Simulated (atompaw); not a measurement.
# Scattering properties, PAW (atompaw) potential for Li

- Element: Li (Z = 3)
- Generator: atompaw 4.2.0.5
- Type: PAW
- Functional: PBE
- Relativity: scalar-relativistic
- Frozen core: none
- Valence charge: 3
- Reference configuration: 1s2 2s0 2p0 (charge +1)
- Partial waves: 1s (bound): rc 0.65 bohr; 2s (bound, empty): rc 3.00 bohr; 2p (bound, empty): rc 3.00 bohr; 2p channel at 0.35 Ry: rc 3.00 bohr; 3d channel at 0.45 Ry: rc 3.00 bohr
- Local potential: troulliermartins scheme with l = 3 at -0.5 Ry, radius 2.25 bohr
- Core correction: none
- Augmentation charge: sinc compensation charge, radius 2.80 bohr; PAW radius 3.00 bohr; waves and projectors: custom polynom vanderbiltortho

The phase is arctan(r·u′/u) with u = r·R(r), unwrapped; energies in Ry, scanned from -6 to 5 Ry. A pole is an energy at which the radial function vanishes at the test radius. The pseudo phase is shifted by a multiple of π to meet the all-electron one at the reference energy, and phase errors are pseudo minus all-electron; the curves can meet again beyond the range given. Levels narrower than the energy grid can be missing from the lists of poles.

| channel | radius (bohr) | reference energy (Ry) | poles, all-electron | poles, pseudo | unbroken range about the reference energy with phases within 0.05 rad | phase error 1 Ry above the reference energy (rad) |
| --- | --- | --- | --- | --- | --- | --- |
| s | 3.00 | -0.50 | -4.43, 0.47 | -4.43, 0.43, 4.43 | below 1.2 | -0.013 |
| p | 3.00 | -0.35 | 0.39, 4.16 | 0.39, 4.34 | below 2.0 | +0.000 |
| d | 3.00 | 0.45 | 2.23 | 0.94, 2.68 | below 0.9 | -3.105 |

Phases in the s channel:

```json
{"E (Ry)": "-6.00", "all-electron": "1.425", "pseudo": "1.425"}
{"E (Ry)": "-5.52", "all-electron": "1.418", "pseudo": "1.418"}
{"E (Ry)": "-5.04", "all-electron": "1.409", "pseudo": "1.409"}
{"E (Ry)": "-4.56", "all-electron": "1.397", "pseudo": "1.397"}
{"E (Ry)": "-4.08", "all-electron": "-1.752", "pseudo": "-1.753"}
{"E (Ry)": "-3.60", "all-electron": "-1.768", "pseudo": "-1.769"}
{"E (Ry)": "-3.12", "all-electron": "-1.788", "pseudo": "-1.788"}
{"E (Ry)": "-2.64", "all-electron": "-1.815", "pseudo": "-1.816"}
{"E (Ry)": "-2.16", "all-electron": "-1.855", "pseudo": "-1.856"}
{"E (Ry)": "-1.68", "all-electron": "-1.924", "pseudo": "-1.926"}
{"E (Ry)": "-1.20", "all-electron": "-2.078", "pseudo": "-2.081"}
{"E (Ry)": "-0.72", "all-electron": "-2.704", "pseudo": "-2.706"}
{"E (Ry)": "-0.24", "all-electron": "-4.261", "pseudo": "-4.264"}
{"E (Ry)": "0.24", "all-electron": "-4.636", "pseudo": "-4.644"}
{"E (Ry)": "0.72", "all-electron": "-4.774", "pseudo": "-4.792"}
{"E (Ry)": "1.20", "all-electron": "-4.878", "pseudo": "-4.921"}
{"E (Ry)": "1.68", "all-electron": "-5.015", "pseudo": "-5.158"}
{"E (Ry)": "2.16", "all-electron": "-5.339", "pseudo": "-6.215"}
{"E (Ry)": "2.64", "all-electron": "-6.590", "pseudo": "-7.420"}
{"E (Ry)": "3.12", "all-electron": "-7.436", "pseudo": "-7.668"}
{"E (Ry)": "3.60", "all-electron": "-7.650", "pseudo": "-7.765"}
{"E (Ry)": "4.08", "all-electron": "-7.744", "pseudo": "-7.823"}
{"E (Ry)": "4.56", "all-electron": "-7.800", "pseudo": "-7.865"}
```

Timing: the atompaw run behind this took 0.6 s of wall time on one thread (processor not recorded).
